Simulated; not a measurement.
Problem. The mean radii <r> (bohr) of the occupied orbitals of an atom or ion are listed with their occupations. Calculated with a radial shooting solver on a logarithmic mesh with Libxc functionals: Dirac Kohn-Sham, PBE, spin-unpolarised, spherical densities, finite nucleus; Fermi nuclear charge, rms radius of each element as measured or else 0.836 A^(1/3) + 0.57 fm.

orbital  occ.      <r>
1s1/2       2  0.01261
2s1/2       2  0.05200
2p1/2       2  0.04175
2p3/2       4  0.05266
3s1/2       2   0.1345
3p1/2       2   0.1257
3p3/2       4   0.1444
3d3/2       4   0.1240
3d5/2       6   0.1294
4s1/2       2   0.2725
4p1/2       2   0.2674
4p3/2       4   0.2953
4d3/2       2   0.2822
4d5/2       3   0.2897

Name the element and its charge. Open shells, if any, are shared by 2j + 1.

Solution. Z = 97, berkelium, charge +56: Bk56+ in [Kr] 4d5. The 1s radius gives Z: for a bare nucleus <r> = (2 gamma + 1)/(2Z) with gamma = sqrt(1 - (Z/c)^2), 0.01244 bohr for Z = 97, and screening makes it slightly larger (0.01261 here). The occupations add up to 41, and the charge is Z minus that.

Run time: the run behind this took 0.08 s of wall time on one thread (processor not recorded).
